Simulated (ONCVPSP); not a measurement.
# Bi (Z = 83): ONCV pseudisation with PBE, fully relativistic reference atom.

```
Element                 : bismuth
Generator               : ONCVPSP 4.0.1
Type                    : optimised norm-conserving Vanderbilt (ONCV)
Functional              : PBE
Relativity              : fully relativistic
Frozen core             : [Xe] 4f14 5d10
Valence charge          : 5
Reference configuration : 6s2 6p1 (charge +2)
Partial waves           : 6s: rc 1.55 bohr, ncon 5, nbas 9, qcut 3.8 1/bohr, 2 projectors, debl 2 Ha; 6p: rc 2.25 bohr, ncon 3, nbas 6, qcut 4 1/bohr, 3 projectors, debl 3 Ha
Local potential         : polynomial inside 1.40 bohr (lpopt 5, dvloc0 0 Ha)
Core correction         : polynomial model core, fcfact 0.35
```

Open shells are filled in proportion to 2j + 1.

All-electron outer shells of the reference configuration (PBE, scalar-relativistic, ld1.x):

| shell | level (eV) | outermost node (bohr) | outermost maximum (bohr) |
| --- | --- | --- | --- |
| 5p | -113.42 | 0.48 | 0.86 |
| 5d | -44.53 | 0.51 | 1.03 |
| 6s | -30.71 | 0.98 | 1.83 |
| 6p | -19.19 | 1.14 | 2.27 |

(1) Is a potential produced?

Results:

(1) No. ONCVPSP 4.0.1 stopped with "optimize: ERROR ps0norm > uunorm, code will stop": the continuity conditions at rc already need more norm inside rc than the all-electron wave has, so norm conservation cannot be met. It happened in the s channel.

Cost: the ONCVPSP run behind this lasted 0.28 s of wall time on one thread (processor not recorded).
